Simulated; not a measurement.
A nudged elastic band was laid between two geometries of CH₆B₂O (10 atoms, charge 0, multiplicity 1).

These are results of an electronic-structure code, RKS PBE-D4/def2-SVP, not measurements.

| Quantity | Value |
| --- | --- |
| movable images | 7 |
| climbing image | yes |
| spring | 5.0 eV/Å² |
| optimiser | quadratic models (default) |
| start path | IDPP |
| force threshold | 0.05 eV/Å |
| iteration limit | 60 |
| end points | relaxed |

First end point:

```xyz
10
Properties=species:S:1:pos:R:3
B -1.322 0.621 -0.019
C -0.376 -0.584 -0.263
B 0.953 -0.225 0.536
O 2.091 0.208 -0.071
H -1.474 1.481 -0.870
H -1.882 0.765 1.053
H -0.161 -0.792 -1.331
H -0.761 -1.487 0.261
H 1.017 -0.312 1.749
H 2.000 0.273 -1.041
```

Last end point:

```xyz
10
Properties=species:S:1:pos:R:3
B -1.296 0.685 -0.113
C -0.292 -0.423 -0.523
B 1.114 0.047 0.057
O 1.698 -0.523 1.146
H -1.292 1.765 -0.677
H -2.062 0.524 0.822
H -0.133 -0.402 -1.624
H -0.559 -1.441 -0.169
H 1.745 0.957 -0.449
H 1.160 -1.240 1.532
```

What changes between the two ends?

No bond is made or broken. The dihedral H8–C2–B3–O4 goes from 141 to -19°.

What energy profile does the band end with?

It converged. The highest image is number 4 of 0 to 8, 2.8 kcal/mol above the ends, which have the same energy within 2 meV. A vibrational analysis at the climbing image gives one clearly imaginary mode, 126i cm⁻¹: a first-order saddle point.

| image | path coordinate (Å) | energy (kcal/mol) | dihedral H8–C2–B3–O4 (°) |
| --- | --- | --- | --- |
| 0 | 0.00 | 0.0 | 141 |
| 1 | 0.66 | 0.2 | 121 |
| 2 | 1.32 | 1.1 | 101 |
| 3 | 1.98 | 2.3 | 80 |
| 4 | 2.64 | 2.8 | 58 |
| 5 | 3.28 | 2.3 | 37 |
| 6 | 3.93 | 1.2 | 17 |
| 7 | 4.58 | 0.3 | -2 |
| 8 | 5.23 | 0.0 | -19 |

What is the geometry of the highest image?


```xyz
10
Properties=species:S:1:pos:R:3
B -1.425 0.670 0.132
C -0.370 -0.314 -0.423
B 0.973 0.036 0.384
O 2.139 -0.628 0.157
H -1.561 1.781 -0.353
H -2.084 0.390 1.119
H -0.124 -0.184 -1.501
H -0.576 -1.389 -0.222
H 1.060 0.903 1.238
H 2.051 -1.317 -0.529
```

What are the harmonic wavenumbers there?

126i, 125, 245, 390, 555, 647, 777, 823, 895, 951, 982, 1041, 1067, 1071, 1161, 1209, 1346, 1357, 2495, 2531, 2581, 2961, 3025, 3693 cm⁻¹.

The band took 7 iterations and roughly 2.1 core-minutes.

Run time: 2.1 min on 1 thread of Arm Neoverse V1 (shared host), peak memory 0.11 GiB.
